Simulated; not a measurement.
Reactions of `C[O][SnH]([CH3])[SH]`.

Program: an electronic-structure code. Geometries: PBE0-D4/def2-TZVP. ΔE: electronic, gas phase. CCSD(T)/CBS is the MP2 limit (def2-TZVPP, def2-QZVPP) plus CCSD(T) − MP2 in def2-TZVPP, frozen cores. Elements past krypton have def2 core potentials. For Ge, Se, Sn outer-core shells are correlated without core-valence functions, which leaves a few kJ/mol of doubt a bond. Scalar relativity is left out up to krypton. One conformer a species, not always the lowest.

(1) Order these by ΔE at CCSD(T)/CBS, lowest first. (Estimate.)
A. `C[O][SnH]([CH3])[SH]` + `CC(C)C(C)(C)C` → `CC(C)(C)C(C)(C)C` + `C[O][SnH2][SH]`
B. `C[O][SnH]([CH3])[SH]` + `[F][Al]([F])[SeH]` → `C[Se][Al]([F])[F]` + `C[O][SnH2][SH]`
C. `C[O][SnH]([CH3])[SH]` + `[OH][GeH]([OH])[F]` → `C[O][GeH]([OH])[F]` + `[CH3][SnH]([OH])[SH]`
D. `C[O][SnH]([CH3])[SH]` + `CSC=O` → `CCSC=O` + `[CH3][SnH]([OH])[SH]`

Largest T1 diagnostic: 0.016, for `CSC=O`.

Answers

(1) D (-0.65 eV), C (-0.01 eV), A (+0.50 eV), B (+0.61 eV).

Wall times of runs on species here: PBE0-D4/def2-TZVP vibrational analysis (6 runs), 80 s to 3.1 min each. They ran on 2 to 4 threads of various Arm Neoverse and Intel Xeon processors (where recorded). Some shared hosts; development build.
